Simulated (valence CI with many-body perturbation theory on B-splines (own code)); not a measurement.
**Fl LXXXIV: electric-dipole lines**

Method: valence CI with perturbative core correlation (CI+MBPT): three valence electrons over a frozen Dirac-Fock core [Ar] 3d10, radial functions for each j: 11 s, 11 p, 9 d, 7 f, 5 g, 2 h, 1 i, with the one-electron correlation potential Σ1 (screened to all orders), the two-electron term Σ2, the three-electron term Σ3, Breit, model QED; selected single and double excitations, second order for the rest (own B-spline code, finite nucleus).

The last digits are not significant, and no measured levels were compared; by estimate large intervals hold to a few tenths of a per cent, small ones and those within an open d or f shell to about a per cent. The start configuration was taken from a lighter ion of the sequence.

Lines 101 to 150 of 264 in falling wavelength, among levels below 24888 × 10³ cm⁻¹, chosen from the strongest by gf and those to the six lowest levels. Wavelengths and rates use the calculated energies. Electric multipoles are in the length gauge, E1 and E2 with the static RPA response of the core. Weak lines are less certain than strong ones. Lines between different terms over intervals too small for the method are left out, as are lines whose strength nearly cancels. The highest levels of a list are the least certain.

Levels are named by their leading jj configuration (3d3/2^4 stands for four electrons in 3d with j = 3/2), which in mixed levels can hold well under half, so a name can repeat and another be missing. Letters in brackets count levels of one name in rising energy.

```csv
λ vac (nm),Upper,Lower,A (s⁻¹),S (a.u.)
2.456,(4p1/2 4p3/2 4d5/2) J=7/2 [b],(4p1/2 4p3/2^2) J=5/2,3.72e+12,2.18e-01
2.454,(4s 4p3/2 4d5/2) J=5/2 [b],(4s 4p3/2^2) J=3/2,4.24e+12,1.85e-01
2.451,(4s 4p3/2 4d5/2) J=7/2 [a],(4s 4p3/2^2) J=5/2,2.38e+12,1.39e-01
2.450,(4p1/2 4p3/2 4d5/2) J=5/2 [b],(4p1/2 4p3/2^2) J=3/2,3.90e+12,1.70e-01
2.437,(4s 4p3/2 4d5/2) J=3/2 [a],(4s 4p3/2^2) J=5/2,3.93e+11,1.12e-02
2.425,(4p1/2^2 4f5/2) J=5/2,(4p1/2^2 4d3/2) J=3/2,1.75e+12,7.37e-02
2.425,(4s 4p1/2 4d5/2) J=5/2 [b],(4s 4p1/2 4p3/2) J=5/2,4.40e+11,1.86e-02
2.421,(4s 4p1/2 4f5/2) J=7/2,(4s 4p1/2 4d3/2) J=5/2,1.61e+12,9.04e-02
2.413,(4s 4p1/2 4d5/2) J=3/2,(4s 4p1/2 4p3/2) J=5/2,4.98e+10,1.38e-03
2.412,(4s 4p1/2 4f5/2) J=5/2 [a],(4s 4p1/2 4d3/2) J=3/2 [a],1.68e+12,6.98e-02
2.386,(4s 4p3/2 4d5/2) J=7/2 [b],(4s 4p3/2^2) J=5/2,1.94e+12,1.04e-01
2.380,(4s 4p1/2 4f5/2) J=5/2 [b],(4s 4p1/2 4d3/2) J=5/2,3.23e+11,1.29e-02
2.348,(4s 4p1/2 4d5/2) J=5/2 [b],(4s 4p1/2 4p3/2) J=3/2 [a],1.44e+10,5.52e-04
2.337,(4s 4p1/2 4d5/2) J=3/2,(4s 4p1/2 4p3/2) J=3/2 [a],1.89e+11,4.76e-03
2.096,(4s^2 4f5/2) J=5/2,(4s 4p1/2 4p3/2) J=3/2 [b],7.95e+10,2.17e-03
2.028,(4s^2 4f5/2) J=5/2,(4s 4p1/2 4p3/2) J=5/2,2.29e+08,5.67e-06
1.975,(4s^2 4f5/2) J=5/2,(4s 4p1/2 4p3/2) J=3/2 [a],2.94e+09,6.71e-05
1.842,(4s^2 4f7/2) J=7/2,(4s 4p1/2 4p3/2) J=5/2,2.97e+09,7.32e-05
1.687,(4p1/2^2 4d3/2) J=3/2,(4s^2 4p3/2) J=3/2,1.06e+08,1.01e-06
1.445,(4s^2 4p3/2) J=3/2,(4s 4p1/2^2) J=1/2,8.64e+09,5.14e-05
1.325,(4p1/2^2 4d5/2) J=5/2,(4s^2 4p3/2) J=3/2,2.30e+07,1.58e-07
1.236,(4s 4p1/2 4f5/2) J=5/2 [a],(4s^2 4p3/2) J=3/2,2.96e+08,1.66e-06
1.214,(4p1/2^2 4f5/2) J=5/2,(4s 4p1/2 4p3/2) J=3/2 [b],5.11e+09,2.70e-05
1.208,(4s 4p1/2 4f5/2) J=5/2 [b],(4s^2 4p3/2) J=3/2,2.75e+09,1.44e-05
1.207,(4s 4p1/2 4f5/2) J=3/2,(4s^2 4p3/2) J=3/2,2.23e+10,7.74e-05
1.191,(4p1/2^2 4f5/2) J=5/2,(4s 4p1/2 4p3/2) J=5/2,1.05e+10,5.25e-05
1.172,(4p1/2^2 4f5/2) J=5/2,(4s 4p1/2 4p3/2) J=3/2 [a],8.81e+07,4.20e-07
1.137,(4s 4p1/2 4f7/2) J=5/2,(4s^2 4p3/2) J=3/2,2.49e+09,1.08e-05
1.120,(4p1/2^2 4f7/2) J=7/2,(4s 4p1/2 4p3/2) J=5/2,7.93e+08,4.40e-06
0.9824,(4s 4p1/2 4p3/2) J=3/2 [a],(4s^2 4p1/2) J=1/2,5.66e+11,1.06e-03
0.9807,(4p1/2 4p3/2 4d5/2) J=7/2 [a],(4s 4p1/2 4d5/2) J=5/2 [b],2.05e+12,7.63e-03
0.9796,(4s 4p3/2 4d5/2) J=5/2 [a],(4s^2 4d5/2) J=5/2,6.88e+12,1.91e-02
0.9757,(4s 4p3/2^2) J=5/2,(4s^2 4p3/2) J=3/2,1.08e+13,2.97e-02
0.9734,(4p1/2 4p3/2 4d5/2) J=3/2,(4s 4p1/2 4d5/2) J=3/2,1.67e+13,3.03e-02
0.9729,(4s 4p3/2 4d5/2) J=7/2 [a],(4s^2 4d5/2) J=5/2,3.75e+12,1.37e-02
0.9728,(4p1/2 4p3/2 4d5/2) J=7/2 [a],(4s 4p1/2 4d5/2) J=7/2,1.81e+12,6.58e-03
0.9714,(4p1/2 4p3/2^2) J=3/2,(4s 4p1/2 4p3/2) J=1/2,2.24e+13,4.06e-02
0.9707,(4s 4p3/2 4d5/2) J=3/2 [a],(4s^2 4d5/2) J=5/2,4.49e+12,8.11e-03
0.9698,(4p1/2 4p3/2 4d5/2) J=5/2 [a],(4s 4p1/2 4d5/2) J=5/2 [b],1.64e+13,4.44e-02
0.9690,(4p1/2 4p3/2^2) J=3/2,(4s 4p1/2 4p3/2) J=3/2 [b],3.23e+12,5.80e-03
0.9687,(4p1/2 4p3/2 4d5/2) J=9/2,(4s 4p1/2 4d5/2) J=7/2,1.96e+13,8.77e-02
0.9671,(4p1/2 4p3/2^2) J=5/2,(4s 4p1/2 4p3/2) J=3/2 [b],2.21e+13,5.91e-02
0.9663,(4p1/2 4p3/2 4d3/2) J=5/2 [a],(4s 4p1/2 4d3/2) J=5/2,1.02e+13,2.72e-02
0.9630,(4p1/2 4p3/2 4d3/2) J=3/2 [a],(4s 4p1/2 4d3/2) J=5/2,6.57e+12,1.16e-02
0.9626,(4s 4p3/2 4d5/2) J=7/2 [b],(4s^2 4d5/2) J=5/2,3.81e+13,1.34e-01
0.9624,(4p1/2 4p3/2 4d5/2) J=7/2 [a],(4s 4p1/2 4d5/2) J=5/2 [a],2.61e+13,9.19e-02
0.9621,(4p1/2 4p3/2 4d5/2) J=5/2 [a],(4s 4p1/2 4d5/2) J=7/2,5.65e+12,1.49e-02
0.9611,(4p1/2 4p3/2 4d3/2) J=3/2 [b],(4s 4p1/2 4d3/2) J=3/2 [b],7.41e+12,1.30e-02
0.9601,(4p1/2 4p3/2 4d3/2) J=5/2 [b],(4s 4p1/2 4d3/2) J=3/2 [b],3.04e+13,7.97e-02
0.9599,(4p1/2 4p3/2 4d5/2) J=5/2 [b],(4s 4p1/2 4d5/2) J=3/2,1.04e+13,2.73e-02
```

Timing: the calculation behind this took 83 s of wall time on one thread of Intel Xeon 6975P-C (Granite Rapids). The host was shared, so the time is rough.
